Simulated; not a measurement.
Reactions of `CN[SiH](F)OC`.

Computed with an electronic-structure code on PBE0-D4/def2-TZVP structures; ΔE is electronic, products minus reactants. CCSD(T)/CBS adds triple-zeta CCSD(T) − MP2 to the extrapolated MP2 energy (def2 sets, frozen cores). This one scheme is used for every species. Functionals use def2-TZVPP. B3LYP here is the variant with VWN-RPA as its local correlation; programs differ in this. For Ge outer-core shells are correlated without core-valence functions, which leaves a few kJ/mol of doubt a bond. Scalar relativity is left out up to krypton. Each species was taken in one conformer, which may not be the lowest.

```
                                                                     reaction  B2PLYP (kJ/mol)  B3LYP-D4 (kJ/mol)  ωB97X-V (kJ/mol)  MP2/CBS(def2) (kJ/mol)  CCSD(T)/CBS(def2) (kJ/mol)
                         `CN[SiH](F)OC` + `ClBCl` → `CO[SiH2]F` + `CNB(Cl)Cl`              -60                -59               -58                     -60                         -57
                  `CN[SiH](F)OC` + `O[SiH2]F` → `CO[SiH](F)O[SiH2]F` + CH₃NH₂              -61                -61               -59                     -58                         -61
`CN[SiH](F)OC` + `[AlH2][SiH2][SiH3]` → `CO[SiH](F)[SiH3]` + `CN[SiH2][AlH2]`               66                 66                67                      71                          70
      `CN[SiH](F)OC` + `C[O][GeH2][OH]` → `CN[SiH2]F` + `C[O][GeH]([OH])[O]C`               58                 61                57                      58                          58
      `CN[SiH](F)OC` + `CC(=O)O[SiH2]Cl` → `CO[SiH](F)O[SiH2]Cl` + `CNC(C)=O`              -95                -98               -89                     -96                         -93
```

Largest T1 diagnostic: 0.014, for `CNC(C)=O`.

Wall-clock times of runs on species here (4 to 14 atoms): PBE0-D4/def2-TZVPP single point (16 runs), 1.1 to 4.1 s each on 2 to 4 threads, plus one NVIDIA H100 GPU for 4 of the runs; PBE0-D4/def2-TZVP vibrational analysis (10 runs), 13 s to 3.6 min each on 2 to 4 threads. They ran on various AMD EPYC, Arm Neoverse and Intel Xeon processors (where recorded). Some hosts and some GPUs were shared, and the program was a development build.
